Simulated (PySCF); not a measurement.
Excitations are Tamm–Dancoff values on a coarser integration grid. The basis has no diffuse functions, so Rydberg states are missing or too high.

Cartesian coordinates (Å):
```xyz
8

B     -0.5975    -0.1379     0.3658
C     -0.9388     0.2192    -1.0435
B      0.4345     0.2732    -0.8686
C      1.0955    -0.0282     0.4129
H     -1.2557    -0.4370     1.2997
H     -1.8241     0.3172    -1.6357
H      1.4803     0.7656     1.0440
H      1.6058    -0.9721     0.5715
```
Charge 0, spin multiplicity 1.

Problem. What vertical ionisation energy (Delta-SCF), LUMO, S1 oscillator strength, T1 excitation (TDA) and dipole moment does CAM-B3LYP-D3(BJ)/def2-TZVP in PySCF give?

Solution. 
- vertical ionisation energy (Delta-SCF): 10.05 eV
- LUMO: 0.30 eV
- S1 oscillator strength: 0.014
- T1 excitation (TDA): 5.00 eV
- dipole moment: 0.48 D
